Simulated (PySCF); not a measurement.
```xyz
11

O      2.5131    -0.2452    -2.0371
Si     1.7709    -0.1223    -0.7157
O      2.2193     0.8102     0.5478
Si    -0.2544    -1.1189    -0.1154
Si    -1.9053     0.5475    -0.0502
H      3.0335     1.3208     0.4564
H     -0.5540    -2.1599    -1.1227
H     -0.0801    -1.7387     1.2198
H     -1.5474     1.5397     0.9888
H     -1.9728     1.2180    -1.3690
H     -3.2228    -0.0512     0.2673
```

Charge 0, multiplicity 1.

**Question.** Give the Mulliken and meta-Löwdin atomic charges from ωB97X-D3(BJ)/def2-TZVP // B3LYP-D3(BJ)/def2-TZVP in PySCF.

**Answer.** 
```json
[
 {"atom": "O1", "Mulliken (e)": "-0.52", "meta-Löwdin (e)": "-0.81"},
 {"atom": "Si2", "Mulliken (e)": "0.63", "meta-Löwdin (e)": "1.15"},
 {"atom": "O3", "Mulliken (e)": "-0.50", "meta-Löwdin (e)": "-0.74"},
 {"atom": "Si4", "Mulliken (e)": "0.00", "meta-Löwdin (e)": "0.12"},
 {"atom": "Si5", "Mulliken (e)": "0.06", "meta-Löwdin (e)": "0.29"},
 {"atom": "H6", "Mulliken (e)": "0.34", "meta-Löwdin (e)": "0.36"},
 {"atom": "H7", "Mulliken (e)": "0.01", "meta-Löwdin (e)": "-0.06"},
 {"atom": "H8", "Mulliken (e)": "0.00", "meta-Löwdin (e)": "-0.06"},
 {"atom": "H9", "Mulliken (e)": "-0.01", "meta-Löwdin (e)": "-0.08"},
 {"atom": "H10", "Mulliken (e)": "-0.01", "meta-Löwdin (e)": "-0.08"},
 {"atom": "H11", "Mulliken (e)": "-0.01", "meta-Löwdin (e)": "-0.08"}
]
```
